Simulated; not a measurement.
`[CH3][Al]([CH3])[OH]` + `C[SiH](F)F` → `[CH3][Al]([CH3])[F]` + `C[SiH](O)F`  (redistribution)

Isolated molecules relaxed with PBE0-D4/def2-TZVP; ΔE leaves out vibrations. CCSD(T)/CBS is the MP2 limit (def2-TZVPP, def2-QZVPP) plus CCSD(T) − MP2 in def2-TZVPP, frozen cores. Functionals use def2-TZVPP. B3LYP here is the variant with VWN-RPA as its local correlation; programs differ in this. One conformer a species, not always the lowest.

```
          level  ΔE (kJ/mol)
       B3LYP-D4         -9.7
        ωB97M-V         -9.7
           BLYP         -9.2
          BHLYP        -10.0
  HF/def2-TZVPP         -9.6
 MP2/def2-TZVPP         -8.7
CCSD/def2-TZVPP         -8.7
  MP2/CBS(def2)         -9.6
```

Task: What does CCSD(T)/CBS give? (An estimate is asked.)

Result: the program gave: -9.5 kJ/mol. The listed levels differ from it by -0.2, -0.2, 0.3, -0.5, -0.1, 0.8, 0.8, -0.1 kJ/mol.

Largest T1 diagnostic among the species: 0.011.

Leaving LDA and LC-ωPBE aside and taking each functional with its dispersion term where it has one, the values, not all of them listed here, spread over 2.1 kJ/mol, from revPBE-D4 to r2SCAN-D4. At CCSD(T), def2-SVP lies −5.8 kJ/mol from the extrapolated value and def2-TZVPP +1.0 kJ/mol.

CCSD(T)/CBS has its own doubt, a few kJ/mol and more with outer-core shells, so smaller differences from it don't rank the levels.

Wall-clock times of runs on species here (8 to 11 atoms): revPBE-D4/def2-TZVPP single point (4 runs), 2 to 4.5 s each; B3LYP-D4/def2-TZVPP single point (4 runs), 3.9 to 10 s each; wB97M-V/def2-TZVPP single point (4 runs), 9 to 25 s each; PBE0-D4/def2-TZVP vibrational analysis (4 runs), 1.8 to 4.7 min each. They ran on 2 threads of AMD EPYC 7R13 (where recorded). Some hosts were shared, so the times are rough. The program was a development build.
